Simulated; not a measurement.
Trial structure: H2ISi (intended: SMILES [SiH2]I), positions of Si1 and I2 exchanged.

```xyz
4

Si     2.0968    -0.0161    -0.0933
I     -0.3228    -0.0003     0.4006
H     -0.8809     1.2267    -0.1397
H     -0.8931    -1.2103    -0.1676
```
Charge 0, spin multiplicity 2.

Problem. Where does a relaxation with PBE/def2-TZVP with def2 ECPs, unrestricted as run take it?

Solution. After 7 energy evaluations the energy has fallen by 277.7 kJ/mol and it keeps the bonding that the shown geometry already has, which is not the intended one. The end point (Cs): minimum.

Final geometry:
Bonds (Å): Si1–I2 2.440, I2–H3 1.824, I2–H4 1.824; angles (°): Si1–I2–H3 123.4, Si1–I2–H4 123.3, H3–I2–H4 78.1.

Another start of this set ends 492.6 kJ/mol lower at this level (the intended structure, SMILES [SiH2]I; Cs). At the end point <S²> = 0.76. Spin–orbit coupling is left out, which matters for heavy atoms. Bonds are judged by distance (1.2 times the sum of covalent radii, 1.32 for bridging hydrogen, 1.5 where pieces are held stiffly; atoms across a flat four-ring of two O, N, S or halogen bridges, and doubly bridged s-block atoms, are not joined).
